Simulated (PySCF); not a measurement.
**Question.** Write Cartesian coordinates for `[O+]#[C-]->[Ru]([SiH3])([SiH3])(<-[C-]#[O+])(<-[C-]#[O+])<-[C-]#[O+]` (cis-Ru(SiH3)2(CO)4) as optimised with PBE0-D3(BJ)/def2-SVP. (Singlet state.)

**Answer.** 
```
atom  x, y, z in Å
Ru1   -0.5268    0.0026   -0.5313
Si2   -0.3988   -0.0133    1.9693
H3     0.1603   -1.3008    2.4902
H4    -1.7454    0.1643    2.6023
H5     0.4768    1.0830    2.4931
C6    -0.3475    0.0143   -2.4649
O7    -0.2203    0.0217   -3.5962
Si8    1.9709    0.0056   -0.3600
H9     2.4862    1.2564    0.2811
H10    2.6263   -0.0970   -1.7040
H11    2.4759   -1.1421    0.4592
C12   -2.4630    0.0010   -0.3799
O13   -3.5958   -0.0009   -0.2655
C14   -0.3144    1.9047   -0.3005
O15   -0.1623    3.0209   -0.1332
C16   -0.3067   -1.9020   -0.3251
O17   -0.1440   -3.0190   -0.1742
```

Orientation and origin are arbitrary. Atoms count from 1 in this order. All 4 C–O bonds measure 1.138 to 1.139 Å. Si2 (silicon bonded to Ru and 3 H) is tetrahedral (angles from 106.8° to 112.0°). Ru1 (ruthenium bonded to 4 C and 2 Si) is distorted octahedral (the three widest angles are 171.8°, 171.6° and 161.7°, the others run from 83.1° to 99.8°).

Bonds between heavy atoms (Å): Ru1–Si2 2.504, Ru1–C6 1.942, Ru1–Si8 2.504, Ru1–C12 1.942, Ru1–C14 1.928, Ru1–C16 1.928, C6–O7 1.138, C12–O13 1.139, C14–O15 1.139, C16–O17 1.139.

The calculation used PBE0-D3(BJ)/def2-SVP geometry optimisation, gas phase, def2 core potentials past Kr (PySCF 2.14.0).

Point group: near C2v, missed by 0.36 Å at most; the miss may be what the optimiser left on a soft mode (C2 holds within 0.08 Å). Whether it is a minimum is left open (no frequencies).

The PBE0-D3(BJ)/def2-SVP geometry optimisation behind this (17 atoms in its input) took 6.9 min on one thread of Arm Neoverse V1, with a peak memory of 1.3 GiB. The host was shared with other jobs.
